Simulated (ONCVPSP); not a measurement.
# Building the ONCV potential for iridium (PBE, scalar-relativistic).

iridium, optimised norm-conserving Vanderbilt (ONCV), made with ONCVPSP 4.0.1 (PBE, scalar-relativistic). Core [Xe] 4f14, reference 5d7 6s2. Waves: 6s: rc 1.90 bohr, ncon 4, nbas 7, qcut 4.1 1/bohr, 2 projectors, debl 1 Ha; p scattering state at 0.45 Ha: rc 1.55 bohr, ncon 3, nbas 7, qcut 4.3 1/bohr, 2 projectors, debl 1.1 Ha; 5d: rc 1.85 bohr, ncon 5, nbas 10, qcut 6.9 1/bohr, 2 projectors, debl 3.5 Ha. Local part: polynomial inside 1.20 bohr (lpopt 5, dvloc0 -1 Ha). Core correction: polynomial model core, fcfact 0.4.

All-electron outer shells of the reference configuration (PBE, scalar-relativistic, ld1.x):

| shell | level (eV) | outermost node (bohr) | outermost maximum (bohr) |
| --- | --- | --- | --- |
| 5p | -54.70 | 0.54 | 1.01 |
| 5d | -7.15 | 0.59 | 1.29 |
| 6s | -6.33 | 1.17 | 2.38 |

**Question.** Does the generator finish with these settings?

**Answer.** No. ONCVPSP 4.0.1 stopped with "optimize: ERROR ps0norm > uunorm, code will stop": the continuity conditions at rc already need more norm inside rc than the all-electron wave has, so norm conservation cannot be met. It happened in the s channel.

Run time: the ONCVPSP run behind this lasted 0.32 s of wall time on one thread (processor not recorded).
